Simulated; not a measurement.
Reactions of `C=C[SiH2][SiH3]`.

Calculated with an electronic-structure code (gas phase, PBE0-D4/def2-TZVP geometries, no zero-point term in ΔE). CBS: MP2 limit from def2 TZ/QZ plus the TZ coupled-cluster correction, frozen cores. This one scheme is used for every species. DFT in def2-TZVPP. def2 core potentials past Kr. For Br, Ge, Sb outer-core shells are correlated without core-valence functions, which leaves a few kJ/mol of doubt a bond. Scalar relativity is left out up to krypton. Each species was taken in one conformer, which may not be the lowest.

```json
{"reaction": "`C=C[SiH2][SiH3]` + `[AlH2][SH]` → `C=C[SiH2][S][AlH2]` + SiH₄", "ωB97M-V (kcal/mol)": "-17.0", "HF/CBS(def2) (kcal/mol)": "-16.1", "CCSD(T)/CBS(def2) (kcal/mol)": "-16.4"}
{"reaction": "`C=C[SiH2][SiH3]` + `CN([SiH2]O)[SiH2]Cl` → `CN([SiH3])[SiH2]Cl` + `C=C[SiH2][SiH2]O`", "ωB97M-V (kcal/mol)": "6.4", "HF/CBS(def2) (kcal/mol)": "4.8", "CCSD(T)/CBS(def2) (kcal/mol)": "6.0"}
{"reaction": "`C=C[SiH2][SiH3]` + `C[SiH](S)CO` → `OC[SiH2][SiH3]` + `C=C[SiH](C)S`", "ωB97M-V (kcal/mol)": "1.3", "HF/CBS(def2) (kcal/mol)": "-0.2", "CCSD(T)/CBS(def2) (kcal/mol)": "1.0"}
{"reaction": "`C=C[SiH2][SiH3]` + `C[SiH]1[CH2][AlH]1` → `[SiH3][SiH2][SiH]1[CH2][AlH]1` + `C=CC`", "ωB97M-V (kcal/mol)": "2.2", "HF/CBS(def2) (kcal/mol)": "2.8", "CCSD(T)/CBS(def2) (kcal/mol)": "0.9"}
{"reaction": "`C=C[SiH2][SiH3]` → `CC1[SiH2][SiH2]1`", "ωB97M-V (kcal/mol)": "7.0", "HF/CBS(def2) (kcal/mol)": "17.6", "CCSD(T)/CBS(def2) (kcal/mol)": "8.5"}
{"reaction": "`C=C[SiH2][SiH3]` + HBr → `C=C[SiH2]Br` + SiH₄", "ωB97M-V (kcal/mol)": "-24.4", "HF/CBS(def2) (kcal/mol)": "-27.9", "CCSD(T)/CBS(def2) (kcal/mol)": "-23.8"}
{"reaction": "`C=C[SiH2][SiH3]` + `C#CC=O` → `C#CC(=O)[SiH3]` + `C=C[SiH3]`", "ωB97M-V (kcal/mol)": "3.4", "HF/CBS(def2) (kcal/mol)": "3.2", "CCSD(T)/CBS(def2) (kcal/mol)": "4.4"}
{"reaction": "`C=C[SiH2][SiH3]` + `[SiH3][SiH2][GeH2][SiH2][GeH3]` → `[SiH3][SiH2][SiH2][GeH2][SiH2][SiH3]` + `C=[CH][GeH3]`", "ωB97M-V (kcal/mol)": "5.1", "HF/CBS(def2) (kcal/mol)": "7.1", "CCSD(T)/CBS(def2) (kcal/mol)": "4.3"}
{"reaction": "`C=C[SiH2][SiH3]` + `F[C@@H]1[NH][Ge@@H]1[F]` → `C=C[SiH2][SiH2]F` + `[F][GeH]1[CH2][NH]1`", "ωB97M-V (kcal/mol)": "-44.4", "HF/CBS(def2) (kcal/mol)": "-48.5", "CCSD(T)/CBS(def2) (kcal/mol)": "-47.4"}
{"reaction": "`C=C[SiH2][SiH3]` + `[CH3][Sb]([SiH3])[SH]` → `C=C[SiH]([SiH3])[SiH3]` + `[CH3][SbH][SH]`", "ωB97M-V (kcal/mol)": "6.7", "HF/CBS(def2) (kcal/mol)": "6.6", "CCSD(T)/CBS(def2) (kcal/mol)": "7.2"}
```

Largest T1 diagnostic: 0.016, for `C#CC=O`.

Wall-clock times of runs on species here (2 to 20 atoms): PBE0-D4/def2-TZVPP single point (28 runs), 0.45 to 7 s each on 2 to 4 threads, plus one NVIDIA H100 GPU for 4 of the runs; wB97M-V/def2-TZVPP single point (28 runs), 1.5 to 25 s each on 2 to 4 threads, plus one NVIDIA H100 GPU for 4 of the runs; PBE0-D4/def2-TZVP relaxation (28 runs), 2 to 94 s each on 2 to 4 threads, plus one NVIDIA H100 GPU for 4 of the runs; PBE0-D4/def2-TZVP vibrational analysis (17 runs), 3.5 s to 6.3 min each on 2 to 4 threads. They ran on various AMD EPYC, Arm Neoverse and Intel Xeon processors (where recorded). Some hosts and some GPUs were shared with other jobs. The program was a development build.
